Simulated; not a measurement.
Species: Es43+. Configuration: [Kr] 4d10 4f10.

Method: non-relativistic Kohn-Sham, TPSS, spin-polarised, spherical densities, point nucleus; open shells are filled with parallel spins first (spin-orbit coupling, left out, can overturn this in heavy ions); meta-GGA in the generalised Kohn-Sham scheme; relativity is left out, which matters for an element this heavy; computed with a radial shooting solver on a logarithmic mesh with Libxc functionals.

Energy parts (eV):
part                       energy
total                  -802725.52
kinetic                 802628.92
electron-nucleus      -1805492.47
Hartree                 211635.25
exchange-correlation    -11497.22

Orbitals (lengths in bohr, moments of r in powers of bohr; r(max) is where P^2 peaks):
| orbital | occ. | eigenvalue (eV) | <1/r> | <r> | <r^4> | r(max) |
|---|---|---|---|---|---|---|
| 1s up | 1 | -118727.3 | 98.46 | 0.01526 | 2.436e-07 | 0.01014 |
| 1s down | 1 | -118727.3 | 98.46 | 0.01526 | 2.436e-07 | 0.01014 |
| 2s up | 1 | -22269.53 | 23.43 | 0.06368 | 0.00003760 | 0.05472 |
| 2s down | 1 | -22269.22 | 23.43 | 0.06368 | 0.00003760 | 0.05472 |
| 2p up | 3 | -21648.50 | 23.47 | 0.05366 | 0.00002322 | 0.04232 |
| 2p down | 3 | -21648.31 | 23.47 | 0.05366 | 0.00002321 | 0.04232 |
| 3s up | 1 | -6948.718 | 9.329 | 0.1570 | 0.001159 | 0.1469 |
| 3s down | 1 | -6940.612 | 9.338 | 0.1569 | 0.001157 | 0.1468 |
| 3p up | 3 | -6643.215 | 9.294 | 0.1486 | 0.0009965 | 0.1374 |
| 3p down | 3 | -6635.919 | 9.302 | 0.1485 | 0.0009940 | 0.1373 |
| 3d up | 5 | -6076.372 | 9.245 | 0.1284 | 0.0006236 | 0.1068 |
| 3d down | 5 | -6071.145 | 9.252 | 0.1283 | 0.0006214 | 0.1067 |
| 4s up | 1 | -2905.664 | 4.445 | 0.3209 | 0.01853 | 0.3119 |
| 4s down | 1 | -2898.269 | 4.437 | 0.3212 | 0.01860 | 0.3120 |
| 4p up | 3 | -2760.380 | 4.383 | 0.3177 | 0.01835 | 0.3072 |
| 4p down | 3 | -2752.758 | 4.374 | 0.3180 | 0.01843 | 0.3074 |
| 4d up | 5 | -2492.341 | 4.267 | 0.3079 | 0.01728 | 0.2922 |
| 4d down | 5 | -2483.997 | 4.257 | 0.3084 | 0.01739 | 0.2924 |
| 4f up | 7 | -2129.416 | 4.091 | 0.2831 | 0.01344 | 0.2400 |
| 4f down | 3 | -2119.102 | 4.084 | 0.2838 | 0.01359 | 0.2404 |

The highest occupied level is 4f down at -2119.1 eV. Virial ratio -V/T = 2.00012. The density falls to 0.001 e/bohr^3 at r = 0.93 bohr.

The calculation behind this took 0.17 s on one thread (processor not recorded).
